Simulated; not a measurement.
Values are calculated unless marked as measured or tabulated.
Neutral copernicium, 112 electrons, occupied as [Rn] 5f14 6d10 7s2 (a chosen configuration; the ground configuration is not known). Level of theory: scalar-relativistic Kohn-Sham, RPBE, spin-polarised, spherical densities, point nucleus (a radial shooting solver on a logarithmic mesh with Libxc functionals).

Local quantities along the radius. ELF = 1/(1 + alpha^2) is the electron localisation function; alpha = (tau - tau_W)/tau_unif compares the Pauli kinetic energy density with that of the uniform gas (summed over spins); r v_xc is r times the local exchange-correlation potential of spin up (hartree bohr). tau is taken from the large components.

r (bohr)     ELF    alpha   r v_xc
0.0009719  1.000  0.01659  -0.2202
0.001328   0.999  0.02252  -0.2518
0.001814   0.999  0.03224  -0.2906
0.002478   0.998  0.04950  -0.3352
0.003359   0.993  0.08200  -0.3813
0.004588   0.977   0.1536  -0.4267
0.006268   0.905   0.3233  -0.4634
0.008564   0.659   0.7186  -0.4860
0.0117     0.369    1.307  -0.5006
0.01586    0.372    1.298  -0.5639
0.02166    0.625   0.7751  -0.7134
0.02959    0.757   0.5662  -0.8445
0.04043    0.597   0.8217  -0.8861
0.05523    0.347    1.371  -0.8893
0.07546    0.572   0.8652   -1.105
0.1023     0.676   0.6919   -1.251
0.1397     0.360    1.334   -1.175
0.1909     0.565   0.8782   -1.409
0.2607     0.668   0.7049   -1.517
0.3562     0.296    1.543   -1.245
0.4866     0.606   0.8071   -1.489
0.6595     0.568   0.8715   -1.495
0.901      0.438    1.132   -1.336
1.231      0.543   0.9173   -1.286
1.682      0.529   0.9442   -1.178
2.297      0.471    1.060   -1.015
3.139      0.321    1.454  -0.7272
4.254      0.103    2.947  -0.5394
5.811      0.009    10.37  -0.3918
7.939      0.000    80.22  -0.1396

On this mesh the ELF has minima near r = 0.014, 0.055, 0.14, 0.36, 0.90 bohr, which separate the shells, and maxima near 0.030 (0.76), 0.088 (0.68), 0.22 (0.69), 0.57 (0.65), 1.4 (0.55).

Run time: the run behind this took 0.57 s (wall time) on one thread (processor not recorded).
